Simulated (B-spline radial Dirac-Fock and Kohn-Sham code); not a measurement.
## EELS cross sections of the Cm O3 edge

System: neutral curium, configuration 1s2 2s2 2p6 3s2 3p6 3d10 4s2 4p6 4d10 4f14 5s2 5p6 5d10 5f7 6s2 6p6 6d1 7s2. Method: the first Born approximation with generalised oscillator strengths from a Dirac-Hartree-Slater potential (longitudinal and transverse terms; continuum final states only, so no white lines or fine structure). Computed with a radial finite-basis atomic code. The edge is taken at 229.0 eV (tabulated value).

The run's input, task.json:

```json
{"items": [{
  "Z": 96,
  "q": 0,
  "cfg": [[1, 0, 2], [2, 0, 2], [2, 1, 6], [3, 0, 2], [3, 1, 6], [3, 2, 10], [4, 0, 2], [4, 1, 6], [4, 2, 10], [4, 3, 14], [5, 0, 2], [5, 1, 6], [5, 2, 10], [5, 3, 7], [6, 0, 2], [6, 1, 6], [6, 2, 1], [7, 0, 2]],
  "A": 247,
  "rrms": 5.8153,
  "do": "eels",
  "beams": [[60, 5], [60, 20], [60, 50], [60, 100], [80, 5], [80, 10], [100, 5], [100, 20], [100, 50], [120, 100], [300, 5], [300, 10], [300, 20], [300, 100]],
  "edges": {"O3": 229.0}
}]}
```

Launch: `python xray2_run.py task.json out`

Edge shape dσ/dE in barn per eV:

| E − edge (eV) | 60 kV, 20 mrad | 80 kV, 5 mrad | 100 kV, 50 mrad |
| --- | --- | --- | --- |
| 1 | 88.3 | 33.5 | 107 |
| 3 | 85.9 | 32.0 | 107 |
| 6 | 83.7 | 30.4 | 109 |
| 10 | 81.6 | 28.8 | 113 |
| 15 | 78.1 | 27.1 | 113 |
| 20 | 73.7 | 25.6 | 109 |
| 30 | 65.1 | 22.7 | 99.3 |
| 40 | 57.2 | 19.9 | 90.4 |
| 50 | 50.6 | 17.6 | 83.6 |
| 65 | 43.0 | 14.9 | 76.7 |
| 80 | 37.2 | 12.8 | 70.9 |
| 100 | 30.9 | 10.7 | 62.1 |
| 125 | 24.9 | 8.54 | 49.9 |
| 150 | 20.6 | 6.96 | 39.4 |
| 200 | 14.7 | 4.77 | 25.5 |
| 250 | 11.1 | 3.39 | 18.0 |
| 300 | 8.55 | 2.47 | 13.7 |

For the first setting the maximum lies 1 eV above the edge. The intensity 300 eV above the edge is 9.7 % of the maximum.
